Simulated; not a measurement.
The numbers below are computed, except where a source is named.
All-electron atom: La IV in [Xe].

Level of theory: non-relativistic Kohn-Sham, r2SCAN, spin-polarised, spherical densities, point nucleus; meta-GGA in the generalised Kohn-Sham scheme; relativity is left out, which matters for an element this heavy (a radial shooting solver on a logarithmic mesh with Libxc functionals).

Energy parts (eV):
part                      energy
total                 -223747.75
kinetic                223675.27
electron-nucleus      -528269.14
Hartree                 86192.52
exchange-correlation    -5346.40

Orbitals (lengths in bohr, moments of r in powers of bohr; <r^-3> diverges for s and p1/2; r(max) is where P^2 peaks):
[
 {"orbital": "1s", "occ.": "2", "eigenvalue (eV)": "-37007.20", "<r^-3>": "-", "<1/r>": "56.46", "r(max)": "0.01766", "<r>": "0.02665"},
 {"orbital": "2s", "occ.": "2", "eigenvalue (eV)": "-5765.092", "<r^-3>": "-", "<1/r>": "13.03", "r(max)": "0.09716", "<r>": "0.1142"},
 {"orbital": "2p", "occ.": "6", "eigenvalue (eV)": "-5443.892", "<r^-3>": "6176", "<1/r>": "13.04", "r(max)": "0.07589", "<r>": "0.09714"},
 {"orbital": "3s", "occ.": "2", "eigenvalue (eV)": "-1257.337", "<r^-3>": "-", "<1/r>": "4.833", "r(max)": "0.2740", "<r>": "0.2992"},
 {"orbital": "3p", "occ.": "6", "eigenvalue (eV)": "-1119.046", "<r^-3>": "1203", "<1/r>": "4.755", "r(max)": "0.2609", "<r>": "0.2894"},
 {"orbital": "3d", "occ.": "10", "eigenvalue (eV)": "-862.4875", "<r^-3>": "198.7", "<1/r>": "4.626", "r(max)": "0.2113", "<r>": "0.2605"},
 {"orbital": "4s", "occ.": "2", "eigenvalue (eV)": "-274.2292", "<r^-3>": "-", "<1/r>": "2.028", "r(max)": "0.6357", "<r>": "0.6836"},
 {"orbital": "4p", "occ.": "6", "eigenvalue (eV)": "-222.5500", "<r^-3>": "253.5", "<1/r>": "1.933", "r(max)": "0.6473", "<r>": "0.7056"},
 {"orbital": "4d", "occ.": "10", "eigenvalue (eV)": "-132.4790", "<r^-3>": "34.70", "<1/r>": "1.727", "r(max)": "0.6700", "<r>": "0.7636"},
 {"orbital": "5s", "occ.": "2", "eigenvalue (eV)": "-59.3345", "<r^-3>": "-", "<1/r>": "0.8111", "r(max)": "1.469", "<r>": "1.612"},
 {"orbital": "5p", "occ.": "6", "eigenvalue (eV)": "-44.9512", "<r^-3>": "39.11", "<1/r>": "0.7302", "r(max)": "1.597", "<r>": "1.776"}
]

The highest occupied level is 5p at -44.951 eV. Virial ratio -V/T = 2.00032. The electron density at the nucleus is 1.312e+05 e/bohr^3.

The calculation behind this took 0.22 s on one thread (processor not recorded).
